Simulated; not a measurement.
Values are calculated unless marked as measured or tabulated.
Task: Coherent X-ray form factor from a spherical all-electron density. Level of theory: Dirac Kohn-Sham, BLYP, spin-unpolarised, spherical densities, finite nucleus; Fermi nuclear charge, rms radius of each element as measured or else 0.836 A^(1/3) + 0.57 fm (a radial shooting solver on a logarithmic mesh with Libxc functionals).

sin(theta)/lambda (1/angstrom),f0 (electrons)
0.05,63.916
0.1,63.664
0.15,63.249
0.2,62.675
0.25,61.950
0.3,61.084
0.4,58.970
0.5,56.434
0.6,53.586
0.8,47.396
1,41.185
1.25,34.183
1.5,28.442
2,20.643

The species is in the configuration that NIST lists as its ground one. Which atom or ion scatters so?

Result: The nobelium ion No38+, [Kr] 4d10 4f14 5s2 5p2. Extrapolating in s^2 from the first two rows gives f0(0) = 64.0, near the electron count 64; among species with that count, the fall with angle is slower the higher Z, and the table is that of Z = 102; from so few rows the species is fixed only to a neighbour or two.

Time and hardware: the run behind this took 0.14 s of wall time on one thread (processor not recorded).
